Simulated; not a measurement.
Values are calculated unless marked as measured or tabulated.
Q: Neutral fermium, configuration [Rn] 5f12 7s2 (the NIST ground configuration). Code: a radial shooting solver on a logarithmic mesh with Libxc functionals. Model: scalar-relativistic Kohn-Sham, B86b exchange with PBE correlation, spin-unpolarised, spherical densities, point nucleus. Some entries of the table are withheld. Estimate them.

| orbital | occ. | eigenvalue (hartree) | <r> (bohr) |
|---|---|---|---|
| 1s | 2 | -5255.311 | 0.01196 |
| 2s | 2 | -1015.407 | 0.05020 |
| 2p | 6 | (1) | 0.04811 |
| 3s | 2 | -262.9464 | 0.1299 |
| 3p | 6 | -208.1168 | 0.1364 |
| 3d | 10 | -167.0649 | (2) |
| 4s | 2 | -70.09065 | 0.2790 |
| 4p | 6 | -52.27442 | 0.3047 |
| 4d | 10 | -36.63203 | 0.3149 |
| 4f | 14 | -20.81339 | 0.3047 |
| 5s | 2 | -16.06985 | 0.5660 |
| 5p | 6 | -10.36850 | 0.6433 |
| 5d | 10 | -5.01694 | 0.7433 |
| 6s | 2 | -2.20744 | 1.251 |
| 6p | 6 | -0.91519 | 1.611 |
| 5f | 12 | (3) | 1.124 |
| 7s | 2 | -0.14960 | 3.842 |
| 7p | 0 | -0.03046 | 6.397 |
| 6d | 0 | -0.01872 | 4.272 |

A: 
(1) 2p eigenvalue (hartree): -813.7995
(2) 3d <r> (bohr): 0.1247
(3) 5f eigenvalue (hartree): -0.18299

Cost: the calculation behind this took 0.19 s of wall time on one thread (processor not recorded).
